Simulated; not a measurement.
A set of 12 reactions (substitution), with CCSD(T)/CBS values in kJ/mol:

| reaction | ΔE |
| --- | --- |
| `FC1NBO1` + H₂S → `SC1NBO1` + H–F | 1.1 |
| `OCC(O)CF` + H–F → `OC(F)CF` + CH₃OH | 32.1 |
| `[NH2][GeH2][CH2]Cl` + HI → `ClCI` + `[NH2][GeH3]` | 44.2 |
| `C#[C][Ga]([F])[F]` + `CCO` → `C#COCC` + `[F][GaH][F]` | 111.8 |
| `[SiH3][CH2][SnH2][Cl]` + H₂S → `[SiH3]CS` + `[Cl][SnH3]` | 61.5 |
| `[SiH3]C[SiH2]I` + `SSS` → `[SiH3]CSSS` + `[SiH3]I` | 52.7 |
| `CC(=N)C[SeH]` + CH₃SH → `CSC[SeH]` + `CC=N` | 21.6 |
| `CBCCF` + CH₃OH → `COCCF` + `BC` | 83.4 |
| `CC[SiH2]Br` + `BO` → `BOC[SiH2]Br` + CH₄ | 52.1 |
| `N=C(N)S` + NH₃ → `N=C(N)N` + H₂S | -13.6 |
| `S=C[CH2][GeH3]` + `C[SeH]` → `C[Se]CC=S` + GeH₄ | 19.9 |
| `BC(O)[SiH3]` + HBr → `BC([SiH3])Br` + H₂O | -59.9 |

Isolated molecules relaxed with PBE0-D4/def2-TZVP; ΔE leaves out vibrations. CCSD(T)/CBS adds triple-zeta CCSD(T) − MP2 to the extrapolated MP2 energy (def2 sets, frozen cores). This one scheme is used for every species. Functionals use def2-TZVPP. B3LYP here is the variant with VWN-RPA as its local correlation; programs differ in this. Elements past krypton have def2 core potentials. For Br, Ga, Ge, I, Se, Sn outer-core shells are correlated without core-valence functions, which leaves a few kJ/mol of doubt a bond. Scalar relativity is left out up to krypton. One conformer a species, not always the lowest.

Question: Give the mean, mean absolute and largest difference (level minus CCSD(T)/CBS, kJ/mol) for: PBE-D4, PBE0-D4, B3LYP-D4, ωB97M-V, B2PLYP, PBE, r2SCAN, PBE0, HF/def2-TZVPP, MP2/def2-TZVPP, SCS-MP2/def2-TZVPP, MP2/def2-QZVPP, SCS-MP2/def2-QZVPP, CCSD/CBS(def2). (Best estimate.)

Answer: the program gave:
```tsv
level	mean	mean absolute	largest
PBE-D4	-4.7	9.4	-29.2
PBE0-D4	-2.5	6.4	-22.2
B3LYP-D4	-4.8	8.5	-22.2
ωB97M-V	-1.3	6.8	-15.2
B2PLYP	-2.4	6.1	-16.1
PBE	-4.3	10.1	-27.8
r2SCAN	-2.3	7.9	-20.2
PBE0	-2.1	7.7	-21.0
HF/def2-TZVPP	-2.0	13.2	35.3
MP2/def2-TZVPP	0.6	2.6	-4.8
SCS-MP2/def2-TZVPP	-0.7	2.4	-5.9
MP2/def2-QZVPP	0.2	3.8	-8.3
SCS-MP2/def2-QZVPP	-1.0	1.7	-4.3
CCSD/CBS(def2)	0.7	1.9	-4.6
```

The largest T1 diagnostic in the set is 0.015, for `[F][GaH][F]` (customary mark 0.02).

CCSD(T)/CBS is a level of theory with its own doubt, and the functionals carry their triple-zeta basis error, so these figures describe this set and don't rank the functionals.

Wall times of runs on species here (2 to 13 atoms): PBE0-D4/def2-TZVPP single point (44 runs), 0.15 to 5.5 s each on 2 to 4 threads, plus one NVIDIA H100 GPU for one of the runs; B97M-V/def2-TZVPP single point (33 runs), 0.45 to 17 s each on 2 to 4 threads; PBE0-D4/def2-TZVP relaxation (44 runs), 0.6 to 63 s each on 2 to 4 threads, plus one NVIDIA H100 GPU for one of the runs; PBE0-D4/def2-TZVP vibrational analysis (33 runs), 0.8 s to 3.6 min each on 2 to 4 threads. They ran on various AMD EPYC, Arm Neoverse and Intel Xeon processors (where recorded). Some hosts and some GPUs were shared with other jobs. The program was a development build.
